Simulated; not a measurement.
`[SiH3][SiH2]CS` and `O[SiH2]CS` differ in one atom or group.

PBE0-D4/def2-TZVP geometries, multiplicity 1. Each molecule was computed in one conformer, which needn't be the lowest.

```
                               property  `[SiH3][SiH2]CS`
  LUMO energy (ωB97M-V/def2-TZVPP) / eV              1.37
    HOMO energy (B3LYP/def2-TZVPP) / eV             -6.57
  HOMO–LUMO gap (B3LYP/def2-TZVPP) / eV              6.00
    HOMO–LUMO gap (PBE/def2-TZVPP) / eV              4.36
HOMO–LUMO gap (ωB97M-V/def2-TZVPP) / eV             10.35
      HOMO energy (PBE/def2-TZVPP) / eV             -5.61
```

**Question.** What does the change do to each property? (An estimate is asked.)

**Answer.** The program gave:
```csv
property,`O[SiH2]CS`,shift
LUMO energy (ωB97M-V/def2-TZVPP) / eV,1.88,0.51
HOMO energy (B3LYP/def2-TZVPP) / eV,-6.84,-0.27
HOMO–LUMO gap (B3LYP/def2-TZVPP) / eV,6.69,0.69
HOMO–LUMO gap (PBE/def2-TZVPP) / eV,5.00,0.64
HOMO–LUMO gap (ωB97M-V/def2-TZVPP) / eV,11.16,0.81
HOMO energy (PBE/def2-TZVPP) / eV,-5.85,-0.24
```

With PBE0 the HOMO falls by 0.27 eV and the LUMO rises by 0.48 eV, so the gap widens by about 0.75 eV. PBE moves the HOMO by -0.24 eV and ωB97M-V by -0.30 eV.

B3LYP here is the variant with VWN-RPA as its local correlation; programs differ in this.

Positive LUMOs are unbound, so they and the gaps depend on the basis.

Wall times of runs on species here (10 to 12 atoms): PBE0-D4/def2-TZVPP single point (2 runs), 2 to 3.6 s each on 2 to 4 threads; PBE0-D4/def2-TZVP vibrational analysis, 2.3 min on 2 threads. They ran on AMD EPYC 7B13 or Intel Xeon Platinum 8581C. The hosts were shared, and the program was a development build.
